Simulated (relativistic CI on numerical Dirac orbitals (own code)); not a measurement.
**Level scheme of Am92+**

These numbers are calculated, not measured: Dirac-Coulomb-Breit CI, KLI orbitals optimised for each configuration, a model potential for QED, unscaled Slater integrals (own radial code, finite nucleus).

Configuration list (outside the closed core 1s2): 2s, 2p, 3s, 3p, 3d, 4s, 4p, 4d, 4f, 5s, 5p, 5d, 5f, 5g, 6s, 6p, 6d. Levels of other configurations are missing.

The lowest level is 2s 2S_1/2, with 100 % of that term; Hund's rules for 2s give 2S with J = 1/2, in agreement.

```
No.  Configuration  Term    J   E (eV)    %  Landé g  jj configuration (%)
  1             2s    2S  1/2      0.0  100    1.910              2s (100)
  2             2p   2P°  1/2    299.5  100    0.573           2p1/2 (100)
  3             2p   2P°  3/2   5199.7  100    1.271           2p3/2 (100)
  4             3s    2S  1/2  20382.9  100    1.962              3s (100)
  5             3p   2P°  1/2  20459.4  100    0.626           3p1/2 (100)
  6             3p   2P°  3/2  21925.0  100    1.305           3p3/2 (100)
  7             3d    2D  3/2  21935.3  100    0.771           3d3/2 (100)
  8             3d    2D  5/2  22299.6  100    1.174           3d5/2 (100)
  9             4s    2S  1/2  27264.1  100    1.980              4s (100)
 10             4p   2P°  1/2  27294.2  100    0.644           4p1/2 (100)
 11             4p   2P°  3/2  27904.7  100    1.318           4p3/2 (100)
 12             4d    2D  3/2  27909.2  100    0.784           4d3/2 (100)
 13             4f   2F°  5/2  28064.3  100    0.842           4f5/2 (100)
 14             4d    2D  5/2  28064.4  100    1.185           4d5/2 (100)
 15             4f   2F°  7/2  28137.7  100    1.128           4f7/2 (100)
 16             5s    2S  1/2  30352.1  100    1.989              5s (100)
 17             5p   2P°  1/2  30366.9  100    0.652           5p1/2 (100)
 18             5p   2P°  3/2  30675.4  100    1.324           5p3/2 (100)
 19             5d    2D  3/2  30677.8  100    0.789           5d3/2 (100)
 20             5f   2F°  5/2  30757.2  100    0.847           5f5/2 (100)
 21             5d    2D  5/2  30757.3  100    1.191           5d5/2 (100)
 22             5g    2G  7/2  30795.0  100    0.879           5g7/2 (100)
 23             5f   2F°  7/2  30795.0  100    1.134           5f7/2 (100)
 24             5g    2G  9/2  30817.2  100    1.102           5g9/2 (100)
 25             6s    2S  1/2  31991.3  100    1.993              6s (100)
 26             6p   2P°  1/2  31999.6  100    0.657           6p1/2 (100)
 27             6p   2P°  3/2  32176.2  100    1.327           6p3/2 (100)
 28             6d    2D  3/2  32177.6  100    0.792           6d3/2 (100)
 29             6d    2D  5/2  32223.6  100    1.194           6d5/2 (100)
```

Energies count from the lowest computed level; ° marks odd parity. Filled j subshells are mostly left out of the jj labels.

The mean weight of the leading LS term, summed over parents, in these 29 levels is 100 %, and that of the leading jj configuration (from the same eigenvectors) 100 %.

At this charge energies of transitions that change n are usually good to better than 1 %, and those within a shell (Δn = 0) to a few per cent.

Timing: the calculation behind this took 0.87 s (wall time) on one thread (processor not recorded).
